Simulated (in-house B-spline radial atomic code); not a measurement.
Ionisation energies with and without relativity, with size and susceptibility from the Dirac run. Dirac energy differences include first-order Breit, QED and recoil terms. NIST's values go from ground level to ground level; the uncertainty of those that are theory runs from under 0.1 % in few-electron ions to several per cent in heavy many-electron ones. Computed with a B-spline radial code for spherical atoms: non-relativistic Hartree-Fock and Dirac-Hartree-Fock, averages of the configuration (point nuclei without relativity, finite nuclei with it).

```json
{"ion": "F2+", "configuration": "[He] 2s2 2p3", "configuration after": "[He] 2s2 2p2", "ionisation non-relativistic (eV)": "59.30", "ionisation Dirac Breit and QED (eV)": "59.29", "tabulated value (eV)": "62.70798", "tabulated kind": "semi-empirical", "radius at density 0.001 (bohr)": "2.442", "diamagnetic susceptibility (10⁻⁶ cm³/mol)": "-4.001"}
{"ion": "Mn2+", "configuration": "[Ar] 3d5", "configuration after": "[Ar] 3d4", "ionisation non-relativistic (eV)": "?", "ionisation Dirac Breit and QED (eV)": "?", "tabulated value (eV)": "?", "tabulated kind": "measured", "radius at density 0.001 (bohr)": "?", "diamagnetic susceptibility (10⁻⁶ cm³/mol)": "?"}
{"ion": "Ru2+", "configuration": "[Kr] 4d6", "configuration after": "[Kr] 4d5", "ionisation non-relativistic (eV)": "29.34", "ionisation Dirac Breit and QED (eV)": "28.90", "tabulated value (eV)": "28.47", "tabulated kind": "semi-empirical", "radius at density 0.001 (bohr)": "3.448", "diamagnetic susceptibility (10⁻⁶ cm³/mol)": "-24.399"}
{"ion": "Gd2+", "configuration": "[Xe] 4f7 5d1", "configuration after": "[Xe] 4f7", "ionisation non-relativistic (eV)": "19.56", "ionisation Dirac Breit and QED (eV)": "18.92", "tabulated value (eV)": "20.54", "tabulated kind": "semi-empirical", "radius at density 0.001 (bohr)": "3.707", "diamagnetic susceptibility (10⁻⁶ cm³/mol)": "-33.677"}
{"ion": "Bi2+", "configuration": "[Xe] 4f14 5d10 6s2 6p1", "configuration after": "[Xe] 4f14 5d10 6s2", "ionisation non-relativistic (eV)": "?", "ionisation Dirac Breit and QED (eV)": "?", "tabulated value (eV)": "?", "tabulated kind": "measured", "radius at density 0.001 (bohr)": "?", "diamagnetic susceptibility (10⁻⁶ cm³/mol)": "?"}
{"ion": "Cm2+", "configuration": "[Rn] 5f8", "configuration after": "[Rn] 5f7", "ionisation non-relativistic (eV)": "27.29", "ionisation Dirac Breit and QED (eV)": "20.10", "tabulated value (eV)": "20.1", "tabulated kind": "semi-empirical", "radius at density 0.001 (bohr)": "3.638", "diamagnetic susceptibility (10⁻⁶ cm³/mol)": "-43.64"}
```

(1) Fill in the row of Mn2+.

(2) Fill in the row of Bi2+.

Answers

(1) ionisation non-relativistic (eV): 30.47; ionisation Dirac Breit and QED (eV): 30.26; tabulated value (eV): 33.668; radius at density 0.001 (bohr): 3.015; diamagnetic susceptibility (10⁻⁶ cm³/mol): -12.82.

(2) ionisation non-relativistic (eV): 22.59; ionisation Dirac Breit and QED (eV): 23.09; tabulated value (eV): 25.57075; radius at density 0.001 (bohr): 3.966; diamagnetic susceptibility (10⁻⁶ cm³/mol): -39.587.

Time and hardware: 24 timed runs behind this took 0.03 to 2.3 s of wall time each (median 0.51 s), on one thread (processor not recorded).
